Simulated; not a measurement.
Dispersion coefficients C6 (hartree bohr^6) between ground-configuration atoms and ions, from the Casimir-Polder integral (3/pi) of alpha_A(iw) alpha_B(iw). Calculated with a radial shooting solver on a logarithmic mesh with Libxc functionals: scalar-relativistic Kohn-Sham, LB94 model potential, spin-unpolarised, spherical densities, finite nucleus; Fermi nuclear charge, rms radius of each element as measured or else 0.836 A^(1/3) + 0.57 fm. Response by self-consistent Sternheimer equations with the Hartree and adiabatic LDA kernel, the relativistic mass of each level held fixed and spin-orbit coupling left out. For heavy and open-shell atoms this level of theory can miss by tens of per cent.

\begin{tabular}{lrrrrrrrr}
C6 & Md2+ & Pd2+ & Nd+ & Ti2+ & Th & Md3+ & Tl2+ & Re \\ \hline
Md2+ & 62.34 &  &  &  &  &  &  &  \\
Pd2+ & 46.22 & 34.44 &  &  &  &  &  &  \\
Nd+ & 143.6 & 108.6 & 531.5 &  &  &  &  &  \\
Ti2+ & 29.02 & 21.65 & 70.27 & 13.63 &  &  &  &  \\
Th & 268.9 & 204.2 & 1031 & 132.5 & 2009 &  &  &  \\
Md3+ & 52.50 & 38.78 & 114.5 & 24.28 & 212.8 & 44.50 &  &  \\
Tl2+ & 64.58 & 48.22 & 161.3 & 30.41 & 305.3 & 53.84 & 68.07 &  \\
Re & 154.7 & 117.2 & 515.3 & 75.28 & 1000 & 124.4 & 172.1 & 520.5 \\
\end{tabular}

Static polarisabilities (bohr^3): Md2+ ([Rn] 5f13) 8.647, Pd2+ ([Kr] 4d8) 6.519, Nd+ ([Xe] 4f4 6s1) 62.34, Ti2+ ([Ar] 3d2) 4.448, Th ([Rn] 6d2 7s2) 119.2, Md3+ ([Rn] 5f12) 6.382, Tl2+ ([Xe] 4f14 5d10 6s1) 10.54, Re ([Xe] 4f14 5d5 6s2) 47.42. The combination rule 2 Ca Cb / ((alpha_b/alpha_a) Ca + (alpha_a/alpha_b) Cb) gives 52.81 for Tl2+-Md3+, against 53.84 from the integral.

Timing: 8 timed runs behind this took 0.28 to 1.2 s of wall time each (median 0.74 s), on one thread (processor not recorded).
